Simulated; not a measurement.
Species: Pu XXII. Configuration: [Xe] 4f14 5d5.

Method: Dirac Kohn-Sham, relativistic LDA (MacDonald-Vosko exchange, VWN5 correlation), spin-unpolarised, spherical densities, finite nucleus; open shells fill j = l - 1/2 first; Fermi nuclear charge, rms radius 5.8948 fm; computed with a radial shooting solver on a logarithmic mesh with Libxc functionals.

Energy parts (hartree):
| part | energy |
|---|---|
| total | -29428.4919 |
| kinetic | 36260.6983 |
| electron-nucleus | -74956.9077 |
| Hartree | 9658.4253 |
| exchange-correlation | -390.7078 |

Orbitals (lengths in bohr, moments of r in powers of bohr; <r^-3> diverges for s and p1/2):
orbital  occ.  eigenvalue (hartree)       <r^4>  <r^-3>      <r^2>
1s1/2       2             -4460.597   1.784e-07       -  0.0002491
2s1/2       2             -854.9193  0.00002390       -   0.003652
2p1/2       2             -826.8518  0.00001355       -   0.002502
2p3/2       4             -672.7795  0.00002634   37800   0.003661
3s1/2       2             -230.3117   0.0008453       -    0.02358
3p1/2       2             -217.3037   0.0007117       -    0.02110
3p3/2       4             -181.5166    0.001154    9481    0.02716
3d3/2       4             -160.7106   0.0007234    1697    0.02028
3d5/2       6             -153.4805   0.0008303    1292    0.02189
4s1/2       2             -71.85046     0.01678       -     0.1083
4p1/2       2             -65.89439     0.01689       -     0.1074
4p3/2       4             -56.37614     0.02605    2555     0.1339
4d3/2       4             -46.82130     0.02660   432.6     0.1318
4d5/2       6             -45.06142     0.02991   320.3     0.1400
4f5/2       6             -32.43786     0.02930   81.06     0.1298
4f7/2       8             -31.96291     0.03094   75.72     0.1336
5s1/2       2             -28.34050      0.2546       -     0.4307
5p1/2       2             -25.88835      0.2885       -     0.4560
5p3/2       4             -23.28306      0.4163   713.3     0.5498
5d3/2       4             -19.50600      0.5484   111.1     0.6245
5d5/2       1             -19.05648      0.6003   82.82     0.6542
6s1/2       0             -14.88371       2.413       -      1.348
6p1/2       0             -13.81275       2.824       -      1.455
6p3/2       0             -12.81980       3.747   279.6      1.679

The highest occupied level is 5d5/2 at -518.55 eV. Summed over all electrons, <r^2> = 11.74 bohr^2, which gives a Langevin (diamagnetic) susceptibility term of -9.3 x 10^-6 cm^3/mol. The electron density at the nucleus is 7.112e+06 e/bohr^3.

Cost: the calculation behind this took 0.16 s of wall time on one thread (processor not recorded).
